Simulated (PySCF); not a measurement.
Partial charges of `O=C([O-])c1noc(Cl)n1`

C3ClN2O3 (charge -1).
Atom-mapped SMILES: `[O:1]=[C:2]([O-:3])[c:4]1[n:5][o:6][c:7]([Cl:8])[n:9]1`

Structure used (GFN2-xTB), in Å, numbered top down from 1:
```
atom  x, y, z in Å
O1    -2.4255   -0.9351   -0.9527
C2    -1.9003    0.0580   -0.4655
O3    -2.3306    1.1669   -0.1787
C4    -0.3412   -0.1363   -0.1391
N5     0.3205   -1.2304   -0.3539
O6     1.6231   -0.9877    0.0625
C7     1.5927    0.2765    0.4978
Cl8    3.0231    0.9399    1.0945
N9     0.4517    0.8543    0.4100
```

Density: PBE0/pcSseg-1 (PySCF); schemes: Mulliken, IAO, Hirshfeld and ESP-fitted. Isolated species at its GFN2-xTB geometry, gas phase. The pcSseg-1 basis has no diffuse functions, a weakness for an anion.

Q: For which atoms does the sign change between the 4 schemes (beyond +0.03 e in one, beyond −0.03 e in another)?

A: For none.

Q: Which atoms carry the lowest charge in the Mulliken, IAO, Hirshfeld and ESP-fitted schemes?

A: The schemes don't all agree: Mulliken O1 (-0.537); IAO O1 (-0.618); Hirshfeld O1 (-0.416); ESP-fitted N9 (-0.715).

Q: What partial charge does each atom carry?

A: In e:

| atom | environment | Mulliken | IAO | Hirshfeld | ESP-fitted |
| --- | --- | --- | --- | --- | --- |
| O1 | carboxylate oxygen | -0.537 | -0.618 | -0.416 | -0.700 |
| C2 | carboxylate carbon | +0.480 | +0.513 | +0.103 | +0.573 |
| O3 | carboxylate oxygen | -0.529 | -0.610 | -0.410 | -0.665 |
| C4 | substituted aromatic carbon | +0.087 | +0.123 | +0.057 | +0.680 |
| N5 | pyridine-type nitrogen | -0.131 | -0.146 | -0.138 | -0.461 |
| O6 | ring oxygen | -0.315 | -0.200 | -0.074 | -0.192 |
| C7 | aromatic C–Cl carbon | +0.434 | +0.247 | +0.116 | +0.619 |
| Cl8 | aryl chlorine | -0.100 | +0.015 | -0.028 | -0.139 |
| N9 | pyridine-type nitrogen | -0.389 | -0.325 | -0.211 | -0.715 |

Mean size of the charges over all atoms: ESP-fitted 0.527 e, Mulliken 0.334 e, IAO 0.311 e, Hirshfeld 0.173 e. Each set sums to the total charge, -1, to within 0.001 e. The ESP scheme fits charges at the nuclei, held to the total charge, to the electrostatic potential on points at 1.4 to 2.0 times the van der Waals radii. The Hirshfeld scheme divides the density at each point in proportion to the densities of the neutral, spherically averaged free atoms.

Q: How closely do the schemes follow one another over all atoms?

A: Correlation coefficient and root-mean-square difference: Mulliken with IAO 0.96, 0.095 e; IAO with Hirshfeld 0.96, 0.183 e; Mulliken with ESP-fitted 0.91, 0.273 e; Mulliken with Hirshfeld 0.91, 0.202 e; Hirshfeld with ESP-fitted 0.90, 0.393 e; IAO with ESP-fitted 0.89, 0.286 e.

Q: How many electrons does the Hirshfeld scheme count on O3?

A: Z − q = 8 − (-0.410) = 8.410.

Q: Sum the charges by element, for elements with more than one atom.

A: 
| element | atoms | Mulliken | IAO | Hirshfeld | ESP-fitted |
| --- | --- | --- | --- | --- | --- |
| O | 3 | -1.381 | -1.428 | -0.900 | -1.557 |
| C | 3 | +1.001 | +0.883 | +0.277 | +1.872 |
| N | 2 | -0.520 | -0.470 | -0.349 | -1.176 |

Cost: the PBE0/pcSseg-1 NMR shielding run behind this (9 atoms in its input) took 41 s on one thread of Arm Neoverse N1, with a peak memory of 0.75 GiB. The host was shared, so the time is rough.
